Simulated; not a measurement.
Values are calculated unless marked as measured or tabulated.
Species: Li2+. Configuration: 1s1. Level of theory: scalar-relativistic Kohn-Sham, Wu-Cohen GGA, spin-polarised, spherical densities, finite nucleus; open shells are filled with parallel spins first; Fermi nuclear charge, rms radius 2.444 fm (a radial shooting solver on a logarithmic mesh with Libxc functionals).

Normalised radial functions P(r) = r R(r), r in bohr:

r         1s up
0.02275  0.2215
0.02445  0.2368
0.02649  0.2550
0.02846  0.2724
0.03083  0.2929
0.03314  0.3126
0.0359   0.3358
0.03858  0.3580
0.04179  0.3840
0.04491  0.4088
0.04865  0.4378
0.05228  0.4654
0.05664  0.4975
0.06086  0.5278
0.06593  0.5630
0.07085  0.5961
0.07676  0.6342
0.08249  0.6698
0.08864  0.7065
0.09603  0.7484
0.1032   0.7869
0.1118   0.8305
0.1201   0.8701
0.1301   0.9144
0.1399   0.9541
0.1515   0.9977
0.1628   1.0360
0.1764   1.0771
0.1895   1.1122
0.2053   1.1486
0.2207   1.1784
0.239    1.2075
0.2569   1.2296
0.2783   1.2487
0.2991   1.2604
0.324    1.2668
0.3482   1.2658
0.3771   1.2569
0.4053   1.2414
0.4356   1.2185
0.4718   1.1843
0.5071   1.1457
0.5493   1.0943
0.5903   1.0408
0.6395   0.9742
0.6872   0.9086
0.7444   0.8307
0.8      0.7573
0.8667   0.6737
0.9314   0.5984
1.009    0.5162
1.084    0.4452
1.175    0.3708
1.262    0.3090
1.367    0.2469
1.469    0.1976
1.592    0.1503
1.711    0.1147
1.853    0.0824
1.991    0.0595

1s up: eigenvalue -103.34 eV, 0 radial nodes, <r> = 0.505 bohr, 90 % of the charge inside 0.900 bohr.

Run time: the calculation behind this took 0.04 s of wall time on one thread (processor not recorded).
